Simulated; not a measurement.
C12H18NiO4⁺, that is Ni(3-Meacac)2 with one electron fewer. Charge 1, multiplicity 2. Geometry PBE-D4/def2-SVP, that of the neutral triplet; atoms count from 1.

```xyz
35

Ni    0.042   -0.008   -0.032
O     0.525    1.264   -1.367
C    -0.218    1.794   -2.271
C     0.506    2.780   -3.170
C    -1.602    1.514   -2.460
C    -2.389    2.194   -3.560
C    -2.281    0.580   -1.623
C    -3.751    0.303   -1.864
O    -1.762   -0.072   -0.649
H     0.469    2.468   -4.234
H     0.058    3.793   -3.108
H     1.562    2.837   -2.849
H    -3.261    2.757   -3.164
H    -2.794    1.468   -4.298
H    -1.776    2.917   -4.127
H    -4.102   -0.449   -1.135
H    -3.926   -0.073   -2.893
H    -4.357    1.226   -1.757
O     0.980   -1.658    0.141
C     1.555   -2.144    1.182
C     2.202   -3.499    0.956
C     1.608   -1.513    2.457
C     2.314   -2.173    3.622
C     1.000   -0.240    2.670
C     1.084    0.400    4.040
O     0.364    0.445    1.792
H     3.294   -3.467    1.150
H     1.773   -4.273    1.624
H     2.033   -3.798   -0.094
H     1.629   -2.358    4.477
H     3.145   -1.549    4.017
H     2.752   -3.148    3.348
H     0.561    1.373    4.019
H     2.139    0.558    4.347
H     0.623   -0.247    4.816
```

Single mean-field runs in def2-TZVP are fitted with def2-universal-jkfit. The charge 1 doublet is spin-contaminated (final ⟨S²⟩ up to 1.62, 0.75 for a pure state).

Estimate the Mulliken populations of the heavy atoms from the PBE0/def2-TZVP orbitals of the program.


```tsv
atom	charge (e)	spin (α − β)	d electrons
Ni1	0.62	1.66	8.37
O2	-0.38	-0.04	–
C3	0.38	0.02	–
C4	-0.42	0.00	–
C5	-0.13	-0.29	–
C6	-0.40	0.01	–
C7	0.35	0.02	–
C8	-0.36	0.00	–
O9	-0.37	-0.03	–
O19	-0.38	-0.04	–
C20	0.38	0.02	–
C21	-0.42	0.00	–
C22	-0.13	-0.29	–
C23	-0.40	0.01	–
C24	0.35	0.02	–
C25	-0.36	0.00	–
O26	-0.37	-0.03	–
```
Mulliken values depend strongly on the basis.

Where does the spin sit?

Summed by element: Ni 1.66, O -0.14, C -0.44, H -0.07, of 1 unpaired in all. Largest on single atoms: Ni1 1.66, C22 -0.29, C5 -0.29.

And the Mayer bond orders between heavy atoms (over 0.3)?

Ni1–O2 0.57 (1.91 Å); Ni1–O9 0.57 (1.91 Å); Ni1–O19 0.57 (1.91 Å); Ni1–O26 0.57 (1.91 Å); O2–C3 1.42 (1.28 Å); C3–C4 1.02 (1.52 Å); C3–C5 1.22 (1.42 Å); C5–C6 0.99 (1.51 Å); C5–C7 1.18 (1.43 Å); C7–C8 1.06 (1.51 Å); C7–O9 1.43 (1.28 Å); O19–C20 1.42 (1.28 Å); C20–C21 1.02 (1.52 Å); C20–C22 1.22 (1.42 Å); C22–C23 0.99 (1.51 Å); C22–C24 1.18 (1.43 Å); C24–C25 1.06 (1.51 Å); C24–O26 1.43 (1.28 Å).
